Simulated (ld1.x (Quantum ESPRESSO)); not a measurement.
Values are calculated unless marked as measured or tabulated.
**Hardness and transferability of assorted potentials**

Generated with ld1.x 7.5 (TM, RRKJ, ultrasoft, PAW), atompaw 4.2 or ONCVPSP 4.0.1. The cutoff is in Ry: for ld1.x and atompaw files where the sum of valence levels is converged to 10 mRy in a Bessel basis, for ONCV files where the hardest occupied wave has 1 mHa per electron of residual kinetic energy. The error is the largest all-electron minus pseudo excitation energy over each file’s own test configurations (ionisations up to +4, promotions, holes and added fractions of an electron), all of which were solved. The labels leave out finer settings (local radius, basis sizes, second energies), which also bear on the numbers. Spin-polarised tests are not counted. The rows are a selection from randomly drawn settings: files with unsolved tests, undetermined cutoffs or missed reference levels are left out.

A true bound ghost makes a file unfit for plane-wave use even where its test errors are small: the radial tests pick states by their node count and pass the ghost by.

| element | potential | cutoff (Ry) | largest error (meV) | bound ghosts |
| --- | --- | --- | --- | --- |
| C | TM, PBE, non-relativistic, rc 0.90/2.25/2.26 (spd), local s, core correction yes, reference 2s1.5 2p2.5 | 35 | +526 | none |
| Ti | TM, LDA (PZ), scalar-relativistic, rc 2.15/1.00/1.35 (spd), local d, core correction yes, reference 3p6 3d2 4s1 4p0 | 100 | -79 | s |
| Co | PAW, PBE, scalar-relativistic, rc 2.20/2.85/0.85 (spd), local smoothed, core correction yes, reference 3d7 4s1 4p0 | 160 | -361 | none |
| Rh | TM, LDA (PZ), scalar-relativistic, rc 1.05/1.55/1.80 (spd), local s, core correction yes, reference 4s2 4p6 4d8 5s0 5p0 | 120 | +207 | none |
| Sn | PAW, LDA (PZ), scalar-relativistic, rc 1.20/1.85/1.50/1.30 (spdf), local smoothed, core correction yes, reference 4s2 4p6 4d10 5s2 5p2 | 70 | -51 | none |
| Np | PAW, PBE, scalar-relativistic, rc 2.20/2.40/2.40/1.70 (spdf), local smoothed, core correction yes, reference 5f4 6s2 6p6 6d1 7s1 7p1 | 45 | -62 | none |

(1) Fill in the row for Ne: TM, PBE, scalar-relativistic, rc 0.65/1.15 (sp), local s, core correction no, reference 2s2 2p3.

Answers

(1) cutoff 230 Ry, largest error +588 meV, bound ghosts: none.

Cost: 7 timed runs behind this took 0.64 to 3.3 s of wall time each (median 2.6 s), on one thread (processor not recorded).
